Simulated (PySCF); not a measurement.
Aza analogues, biphenyl 2N. Isolated molecules, 0 K electronic values unless said otherwise. One relaxed conformer stands for each flexible species; it need not be the lowest. Strings in code marks are SMILES.

Computed with TPSSh-D3(BJ)/def2-TZVP // B3LYP-D3(BJ)/def2-SVP in PySCF. All candidates: neutral, multiplicity 1. Delta-SCF ions had no search for a lower state. 

| Item | Value |
|---|---|
| LUMO | -1.86 eV |
| vertical ionisation energy (Delta-SCF) | 8.48 eV |
| HOMO–LUMO gap | 4.65 eV |

Question: Say which member has these values.
(A) `c1cncc(-c2cccnc2)c1` (C–C–C–C torsion 37°)
(B) `c1ccc(-c2ncccn2)cc1` (C–C–C–N torsion 180°)
(C) `c1ccc(-c2ccccc2)cc1` (C–C–C–C torsion 37°)
(D) `c1ccc(-c2ccncc2)nc1` (N–C–C–C torsion 1°)

Answer: A, `c1cncc(-c2cccnc2)c1` (C–C–C–C torsion 37°). The others give `c1ccc(-c2ncccn2)cc1` (C–C–C–N torsion 180°): -1.94 eV, 8.30 eV, 4.38 eV; `c1ccc(-c2ccncc2)nc1` (N–C–C–C torsion 1°): -2.17 eV, 8.58 eV, 4.37 eV; `c1ccc(-c2ccccc2)cc1` (C–C–C–C torsion 37°): -1.34 eV, 7.91 eV, 4.66 eV
